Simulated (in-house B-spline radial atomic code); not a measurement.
Ionisation energies along the 25-electron series, configuration [Ar] 3d7, as differences of self-consistent energies. Dirac energy differences include first-order Breit, QED and recoil terms. NIST's values go from ground level to ground level; the uncertainty of those that are theory runs from under 0.1 % in few-electron ions to several per cent in heavy many-electron ones. Computed with an all-electron radial atomic-structure program (B-spline basis): Dirac-Hartree-Fock, average of the configuration, finite nuclei.

```
  ion  configuration after  ionisation energy (eV)  IE/(q+1)² (eV)  Breit and QED recoil part (eV)  tabulated value (eV)  computed minus tabulated (eV)
Hg55+             [Ar] 3d6                  5529.2          1.7631                            -4.6                  5490                             39
Tl56+             [Ar] 3d6                  5716.8          1.7596                         -4.8408                  5674                             43
Pb57+             [Ar] 3d6                  5907.6          1.7561                         -5.0898                  5862                             46
Bi58+             [Ar] 3d6                  6101.5          1.7528                         -5.3473                  6054                             48
Po59+             [Ar] 3d6                  6298.6          1.7496                         -5.6133                  6248                             51
At60+             [Ar] 3d6                  6498.9          1.7466                          -5.888                  6445                             54
Rn61+             [Ar] 3d6                  6702.4          1.7436                         -6.1715                  6646                             56
Fr62+             [Ar] 3d6                  6909.1          1.7408                          -6.464                  6849                             60
Ra63+             [Ar] 3d6                  7119.0           1.738                         -6.7657                  7056                             63
Ac64+             [Ar] 3d6                  7332.1          1.7354                         -7.0767                  7265                             67
```

Where a p, d or f electron is removed, the computed value is a mean over both j, so part of the spin-orbit splitting enters the gap to the tabulated one, beside averaging over terms, missing correlation and the tabulated value's own uncertainty.

Timing: 20 timed runs behind this took 0.33 to 0.97 s of wall time each (median 0.59 s), on one thread (processor not recorded).
